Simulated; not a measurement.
`C[Si](F)(F)Cl` + H–F → `C[Si](F)(F)F` + HCl at 700 K and 1 bar (ligand exchange at the Si–Cl bond).

Isolated molecules relaxed with PBE0-D4/def2-TZVP; ΔE leaves out vibrations. CBS: MP2 limit from def2 TZ/QZ plus the TZ coupled-cluster correction, frozen cores. This one scheme is used for every species.

```json
{"species": "`C[Si](F)(F)Cl`", "CCSD(T)/CBS energy (Eh)": "-988.51588", "H − E (kJ/mol)": "185.8", "S (J/(mol·K))": "435.9"}
{"species": "H–F", "CCSD(T)/CBS energy (Eh)": "-100.39570", "H − E (kJ/mol)": "45.2", "S (J/(mol·K))": "198.5"}
{"species": "`C[Si](F)(F)F`", "CCSD(T)/CBS energy (Eh)": "-628.55041", "H − E (kJ/mol)": "187.2", "S (J/(mol·K))": "412.5"}
{"species": "HCl", "CCSD(T)/CBS energy (Eh)": "-460.38127", "H − E (kJ/mol)": "38.4", "S (J/(mol·K))": "211.8"}
```

H − E and S are ideal-gas, rigid-rotor, harmonic terms from PBE0-D4/def2-TZVP. 1 Eh = 2625.50 kJ/mol, R = 8.31446 J/(mol·K).

Question: By hand: ΔE, ΔH, ΔS and ΔG.

Answer: ΔE = (-628.55041) + (-460.38127) − (-988.51588) − (-100.39570) = -0.02010 Eh = -52.8 kJ/mol. Δ(H − E) = 187.2 + 38.4 − 185.8 − 45.2 = -5.4, so ΔH = -58.2 kJ/mol. ΔS = 412.5 + 211.8 − 435.9 − 198.5 = -10.1 J/(mol·K). ΔG = -58.2 − 700 × (-10.1)/1000 = -51.1 kJ/mol.

Question: By hand: the equilibrium constant, and the temperature at which ΔG would vanish if ΔH and ΔS stayed fixed.

Answer: log₁₀ K = −ΔG/(RT ln 10) = 3.8. ΔG = 0 at ΔH/ΔS = 5762 K, far beyond where these terms or the molecules hold.

The number of gas molecules stays the same, so ΔS is small and ΔH decides. A doubt of 5 kJ/mol in ΔE shifts log₁₀ K by 0.4 here. These are equilibria of isolated gas molecules and say nothing of rates. Largest T1 diagnostic: 0.011 (customary marks: 0.02 for closed shells, 0.045 for open ones).

Wall times of runs on species here (2 to 8 atoms): PBE0-D4/def2-TZVP relaxation (4 runs), 0.65 to 15 s each; PBE0-D4/def2-TZVP vibrational analysis (4 runs), 1.2 to 71 s each. They ran on 2 to 4 threads of Intel Xeon Platinum 8488C (where recorded). Some hosts were shared, so the times are rough. The program was a development build.
